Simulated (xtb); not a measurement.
C6H14B, charge +1, singlet, at the geometry of the source list (a state made from the parent by changing its charge). Base run: xtb 6.7.1 with GFN0-xTB.

Geometry (Å):
```xyz
21

C     -1.1565     1.7274     0.3381
C     -1.1641     1.3433    -0.9689
B      0.0777     0.2082    -0.1165
C     -0.4305    -1.1654     0.3634
C     -1.9098    -1.5510     0.2641
C      1.5400     0.6417    -0.3604
C      2.6305    -0.2808     0.2010
H     -0.5619     2.5621     0.6812
H     -1.8381     1.3039     1.0624
H     -0.6250     1.9110    -1.7143
H     -1.9066     0.6507    -1.3434
H      0.1630    -1.9614    -0.1025
H     -0.1324    -1.2444     1.4224
H     -2.2109    -1.6496    -0.7768
H     -2.0750    -2.5136     0.7414
H     -2.5612    -0.8279     0.7481
H      1.7073     0.7057    -1.4461
H      1.7350     1.6641    -0.0192
H      3.6138     0.1114    -0.0387
H      2.5488    -0.3559     1.2799
H      2.5556    -1.2793    -0.2154
```
Charge +1, spin multiplicity 1.
All else is at xtb's defaults.
Base energy -20.09264 Eh.

Each row names what was changed in the base input (with any setting that the change needs).

| change | ΔE vs base (kcal/mol) | HOMO-LUMO gap (eV) |
|---|---|---|
| base | 0.000 | 3.55 |
| file = coord | 0.000 | 3.55 |
| acc = 1000 | 0.000 | 3.55 |
| etemp = 1000 | 0.000 | 3.55 |
| etemp = 10 | 0.000 | 3.55 |
| etemp = 5000 | -0.91 | 3.55 |
